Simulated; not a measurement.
Coupled-cluster diagnostics for the cluster B₃C.

Geometry of the doublet (r2SCAN-D4/def2-TZVP):

Cartesian coordinates in Å:
```
B 0.730 -0.284 -0.461
B -0.805 0.250 0.339
B 0.669 0.302 1.083
C -0.594 -0.268 -0.962
```

Correlated methods freeze 4 core orbitals. At PBE0-D4/def2-TZVPD a triplet of charge -1 lies 0.69 eV below the restricted singlet at the same geometry. The structure comes from a short search, and lower isomers may exist.

Geometry of the charge 0 quartet (r2SCAN-D4/def2-TZVP):

```csv
atom,x (Å),y (Å),z (Å)
B1,-0.8545,0.2516,0.2011
B2,0.8826,-0.1559,-0.1748
B3,-0.3582,-1.2193,-0.3338
C4,0.3301,1.1235,0.3076
```

(1) Estimate the CCSD(T) correlation energy, the shares of MP2 and (T), T1 and the reference's ⟨S²⟩ for: charge 0, doublet, own geometry in def2-TZVPP; charge 0, doublet, own geometry in def2-TZVPD; charge 0, quartet, own geometry in def2-TZVPP; charge 1, singlet, vertical in def2-TZVPP; charge -1, singlet, vertical in def2-TZVPD; and the rough time on 4 threads of Arm Neoverse V2 on a shared host.

Answers

(1) 
```csv
state,basis,correlation (eV),MP2 share (%),(T) share (%),T1,⟨S²⟩ (pure),wall time,remarks
"charge 0, doublet, own geometry",def2-TZVPP,-11.326,82.8,7.2,0.077,1.68 (0.75),8.5 s,"flagged by the program, large T1, spin-contaminated"
"charge 0, doublet, own geometry",def2-TZVPD,-11.352,82.9,7.3,0.077,1.68 (0.75),15 s,"flagged by the program, large T1, spin-contaminated"
"charge 0, quartet, own geometry",def2-TZVPP,-10.745,85.7,6.6,0.034,3.87 (3.75),3.5 s,spin-contaminated
"charge 1, singlet, vertical",def2-TZVPP,-12.319,90.1,8.6,0.042,0.00 (0.00),2.2 s,"large T1, restricted SCF unstable"
"charge -1, singlet, vertical",def2-TZVPD,-14.150,86.0,10.5,0.160,0.00 (0.00),8 s,"large T1, restricted SCF unstable"
```
Customary marks for T1 are 0.02 (closed shells), 0.045 (open shells) and about 0.05 (3d metals). T1 exceeds 0.02 in 5 of 5 rows and 0.045 in 3; the higher it lies, the less the single-reference result can be trusted.
